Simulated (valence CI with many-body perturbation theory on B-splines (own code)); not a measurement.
Pa49+: E2, M1 decay

Calculated by configuration interaction combined with many-body perturbation theory (CI+MBPT): six valence electrons over a frozen Dirac-Fock core [Kr], radial functions for each j: 7 s, 7 p, 8 d, 6 f, 4 g, 1 h, with the one-electron correlation potential Σ1, the two-electron term Σ2, the three-electron term Σ3, Breit, model QED; selected CI, second order for the rest, scaled by the run's own slope (own B-spline code, finite nucleus).

The last digits are not significant, and no measured levels were compared; by estimate large intervals hold to a few tenths of a per cent, small ones and those within an open d or f shell to about a per cent. Among the levels kept, up to 670 cm⁻¹ of a level comes from second order outside the variational space, and about a tenth of that is noise between levels of different J, which matters for small intervals. The list stops below the first excitations out of the core. Only levels of the ground parity were solved; by the run's estimate the other parity begins above the list, which can be wrong where configurations are misplaced.

Lines 1 to 50 of 107 in falling wavelength, among levels below 1458800 cm⁻¹, chosen from the decays that carry over 1 % of a level's rate. Wavelengths and rates use the calculated energies. Electric multipoles are in the length gauge with retardation, E1 and E2 with the static RPA response of the core. M1 uses the relativistic operator with retardation. S is in atomic units (e²a₀⁴ for E2 and M2, e²a₀⁶ for E3), for M1 in squared Bohr magnetons. Weak lines are less certain than strong ones. Lines between different terms over intervals too small for the method are left out, as are lines whose strength nearly cancels. The highest levels of a list are the least certain.

Levels are named by their leading jj configuration (3d3/2^4 stands for four electrons in 3d with j = 3/2), which in mixed levels can hold well under half, so a name can repeat and another be missing. Letters in brackets count levels of one name in rising energy.

| λ vac (nm) | Upper | Lower | Type | A (s⁻¹) | S (a.u.) |
| --- | --- | --- | --- | --- | --- |
| 319.8 | (4d3/2^4 4d5/2^2) J=2 | (4d3/2^4 4d5/2^2) J=4 | E2 | 7.69e-03 | 1.15e-02 |
| 170.0 | (4d3/2^3 4d5/2^3) J=4 [b] | (4d3/2^3 4d5/2^3) J=3 [b] | M1 | 3.74e+02 | 6.13e-01 |
| 125.4 | (4d3/2^4 4d5/2^2) J=0 | (4d3/2^4 4d5/2^2) J=2 | E2 | 3.14e+00 | 8.69e-03 |
| 117.4 | (4d3/2^3 4d5/2^3) J=0 | (4d3/2^3 4d5/2^3) J=1 [a] | M1 | 7.43e+03 | 4.46e-01 |
| 107.6 | (4d3/2^3 4d5/2^3) J=4 [b] | (4d3/2^3 4d5/2^3) J=5 | M1 | 8.52e+02 | 3.54e-01 |
| 77.96 | (4d3/2^3 4d5/2^3) J=4 [b] | (4d3/2^3 4d5/2^3) J=4 [a] | M1 | 2.47e+03 | 3.90e-01 |
| 74.04 | (4d3/2^3 4d5/2^3) J=2 [b] | (4d3/2^3 4d5/2^3) J=3 [a] | M1 | 5.37e+03 | 4.04e-01 |
| 44.20 | (4d3/2^2 4d5/2^4) J=0 [b] | (4d3/2^2 4d5/2^4) J=1 | M1 | 2.91e+04 | 9.31e-02 |
| 34.14 | (4d3/2^2 4d5/2^4) J=2 [a] | (4d3/2^3 4d5/2^3) J=1 [b] | M1 | 4.23e+04 | 3.12e-01 |
| 32.86 | (4d3/2^2 4d5/2^4) J=0 [a] | (4d3/2^3 4d5/2^3) J=1 [b] | M1 | 1.08e+05 | 1.43e-01 |
| 32.57 | (4d3/2^3 4d5/2^3) J=1 [a] | (4d3/2^4 4d5/2^2) J=0 | M1 | 2.25e+05 | 8.63e-01 |
| 31.63 | (4d3/2^2 4d5/2^4) J=4 [a] | (4d3/2^3 4d5/2^3) J=4 [b] | M1 | 3.96e+04 | 4.18e-01 |
| 31.19 | (4d3/2^2 4d5/2^4) J=3 [a] | (4d3/2^3 4d5/2^3) J=3 [c] | M1 | 3.47e+04 | 2.73e-01 |
| 30.95 | (4d3/2^2 4d5/2^4) J=3 [a] | (4d3/2^3 4d5/2^3) J=2 [b] | M1 | 7.42e+04 | 5.71e-01 |
| 29.78 | (4d3/2^2 4d5/2^4) J=5 | (4d3/2^3 4d5/2^3) J=4 [b] | M1 | 2.08e+05 | 2.24e+00 |
| 28.74 | (4d3/2^2 4d5/2^4) J=2 [a] | (4d3/2^3 4d5/2^3) J=3 [b] | M1 | 3.70e+04 | 1.63e-01 |
| 27.86 | (4d3/2^2 4d5/2^4) J=3 [b] | (4d3/2^3 4d5/2^3) J=2 [b] | M1 | 6.13e+04 | 3.44e-01 |
| 27.68 | (4d3/2^2 4d5/2^4) J=3 [b] | (4d3/2^3 4d5/2^3) J=4 [b] | M1 | 3.52e+05 | 1.94e+00 |
| 27.60 | (4d3/2^2 4d5/2^4) J=1 | (4d3/2^3 4d5/2^3) J=2 [b] | M1 | 3.03e+05 | 7.09e-01 |
| 27.28 | (4d3/2^3 4d5/2^3) J=3 [a] | (4d3/2^4 4d5/2^2) J=2 | M1 | 4.23e+05 | 2.23e+00 |
| 27.15 | (4d3/2^2 4d5/2^4) J=1 | (4d3/2^3 4d5/2^3) J=1 [b] | M1 | 3.19e+05 | 7.10e-01 |
| 26.74 | (4d3/2 4d5/2^5) J=3 | (4d3/2^2 4d5/2^4) J=4 [c] | M1 | 3.54e+05 | 1.76e+00 |
| 26.72 | (4d3/2^2 4d5/2^4) J=4 [b] | (4d3/2^3 4d5/2^3) J=3 [c] | M1 | 5.99e+04 | 3.81e-01 |
| 26.67 | (4d3/2^2 4d5/2^4) J=4 [a] | (4d3/2^3 4d5/2^3) J=3 [b] | M1 | 9.86e+04 | 6.24e-01 |
| 26.38 | (4d3/2^2 4d5/2^4) J=4 [b] | (4d3/2^3 4d5/2^3) J=4 [b] | M1 | 1.64e+04 | 1.00e-01 |
| 26.31 | (4d3/2^2 4d5/2^4) J=2 [b] | (4d3/2^3 4d5/2^3) J=2 [b] | M1 | 4.64e+04 | 1.57e-01 |
| 26.03 | (4d3/2^2 4d5/2^4) J=3 [a] | (4d3/2^3 4d5/2^3) J=3 [b] | M1 | 1.26e+05 | 5.77e-01 |
| 26.00 | (4d3/2 4d5/2^5) J=2 | (4d3/2^2 4d5/2^4) J=2 [c] | M1 | 2.27e+05 | 7.40e-01 |
| 25.89 | (4d3/2^2 4d5/2^4) J=2 [b] | (4d3/2^3 4d5/2^3) J=1 [b] | M1 | 2.35e+04 | 7.57e-02 |
| 25.85 | (4d3/2^3 4d5/2^3) J=1 [a] | (4d3/2^4 4d5/2^2) J=2 | M1 | 1.61e+06 | 3.09e+00 |
| 25.53 | (4d3/2^2 4d5/2^4) J=3 [a] | (4d3/2^3 4d5/2^3) J=2 [a] | M1 | 3.40e+05 | 1.47e+00 |
| 25.51 | (4d3/2^2 4d5/2^4) J=1 | (4d3/2^3 4d5/2^3) J=0 | M1 | 4.02e+05 | 7.42e-01 |
| 25.40 | (4d3/2 4d5/2^5) J=3 | (4d3/2^2 4d5/2^4) J=2 [c] | M1 | 5.71e+05 | 2.43e+00 |
| 25.14 | (4d3/2^3 4d5/2^3) J=3 [a] | (4d3/2^4 4d5/2^2) J=4 | M1 | 1.17e+06 | 4.81e+00 |
| 24.90 | (4d3/2^2 4d5/2^4) J=2 [a] | (4d3/2^3 4d5/2^3) J=1 [a] | M1 | 7.68e+05 | 2.20e+00 |
| 24.86 | (4d3/2^3 4d5/2^3) J=4 [a] | (4d3/2^4 4d5/2^2) J=4 | M1 | 1.41e+06 | 7.22e+00 |
| 24.44 | (4d3/2^2 4d5/2^4) J=4 [a] | (4d3/2^3 4d5/2^3) J=5 | M1 | 3.66e+05 | 1.78e+00 |
| 24.21 | (4d3/2^2 4d5/2^4) J=0 [a] | (4d3/2^3 4d5/2^3) J=1 [a] | M1 | 3.58e+06 | 1.88e+00 |
| 24.05 | (4d3/2^3 4d5/2^3) J=1 [b] | (4d3/2^4 4d5/2^2) J=0 | M1 | 6.35e+05 | 9.82e-01 |
| 23.81 | (4d3/2^2 4d5/2^4) J=3 [b] | (4d3/2^3 4d5/2^3) J=3 [b] | M1 | 6.80e+05 | 2.38e+00 |
| 23.70 | (4d3/2^2 4d5/2^4) J=2 [a] | (4d3/2^3 4d5/2^3) J=3 [a] | M1 | 2.45e+06 | 6.04e+00 |
| 23.48 | (4d3/2^2 4d5/2^4) J=5 | (4d3/2^3 4d5/2^3) J=6 | M1 | 8.13e+05 | 4.29e+00 |
| 23.45 | (4d3/2^2 4d5/2^4) J=2 [c] | (4d3/2^3 4d5/2^3) J=3 [c] | M1 | 6.94e+05 | 1.66e+00 |
| 23.39 | (4d3/2^2 4d5/2^4) J=3 [b] | (4d3/2^3 4d5/2^3) J=2 [a] | M1 | 4.51e+05 | 1.50e+00 |
| 23.32 | (4d3/2^2 4d5/2^4) J=5 | (4d3/2^3 4d5/2^3) J=5 | M1 | 4.15e+05 | 2.15e+00 |
| 23.32 | (4d3/2^2 4d5/2^4) J=2 [c] | (4d3/2^3 4d5/2^3) J=2 [b] | M1 | 7.91e+05 | 1.86e+00 |
| 23.21 | (4d3/2^2 4d5/2^4) J=1 | (4d3/2^3 4d5/2^3) J=2 [a] | M1 | 2.92e+05 | 4.06e-01 |
| 23.09 | (4d3/2^3 4d5/2^3) J=2 [a] | (4d3/2^4 4d5/2^2) J=2 | M1 | 9.15e+05 | 2.09e+00 |
| 23.07 | (4d3/2 4d5/2^5) J=2 | (4d3/2^2 4d5/2^4) J=2 [b] | M1 | 5.25e+05 | 1.20e+00 |
| 23.03 | (4d3/2 4d5/2^5) J=4 | (4d3/2^2 4d5/2^4) J=3 [b] | M1 | 5.55e+05 | 2.26e+00 |

The calculation behind this took 21 min of wall time on one thread of Intel Xeon at 2.3 GHz. The host was shared, so the time is rough.
